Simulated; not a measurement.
All-electron atom: C V in [He].

Method: Dirac Kohn-Sham, PBE, spin-unpolarised, spherical densities, finite nucleus; Fermi nuclear charge, rms radius 2.4702 fm; computed with a radial shooting solver on a logarithmic mesh with Libxc functionals.

Energy parts (eV):
| part | energy |
|---|---|
| total | -880.537 |
| kinetic | 880.102 |
| electron-nucleus | -1856.765 |
| Hartree | 191.416 |
| exchange-correlation | -95.290 |

Orbitals (lengths in bohr, moments of r in powers of bohr):
orbital,occ.,eigenvalue (eV),<r^4>,small-component weight
1s1/2,2,-357.7299,0.02448,4.30e-04

The highest occupied level is 1s1/2 at -357.73 eV. For comparison, the ionisation energy in NIST's Atomic Spectra Database is 392.09 eV (theoretical). In exact Kohn-Sham theory the highest level is minus the ionisation energy, but local and semilocal functionals leave it too shallow, through self-interaction and a potential that decays too fast; potentials with the right tail come closer. The density falls to 0.001 e/bohr^3 at r = 1.06 bohr. Summed over all electrons, <r^2> = 0.1940 bohr^2, which gives a Langevin (diamagnetic) susceptibility term of -0.154 x 10^-6 cm^3/mol. The electron density at the nucleus is 125.7 e/bohr^3.

The run behind this took 0.01 s of wall time on one thread (processor not recorded).
